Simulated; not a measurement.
Someone proposes this structure and relaxes it. Na(OH) (intended: SMILES [OH][Na]), bond Na1-O2 stretched by 0.5 A.

```xyz
3

Na    -1.2310    -0.8840    -1.0336
O      0.3953     0.0700     0.3151
H      0.8358     0.8140     0.7185
```
Charge 0, spin multiplicity 1.

Method: frozen-core CCSD(T)/def2-TZVP, restricted.

After 8 energy evaluations the energy has fallen by 11.5 kcal/mol and the intended bonds are there. The end point (C∞v): minimum.

Final geometry:
```xyz
3

Na    -1.0474    -0.8298    -0.8855
O      0.2126     0.1659     0.1795
H      0.8348     0.6639     0.7060
```

Frozen core orbitals: 2, fewer than the noble-gas cores hold. Bonds are judged by distance (1.2 times the sum of covalent radii, 1.32 for bridging hydrogen, 1.5 where pieces are held stiffly; atoms across a flat four-ring of two O, N, S or halogen bridges, and doubly bridged s-block atoms, are not joined).
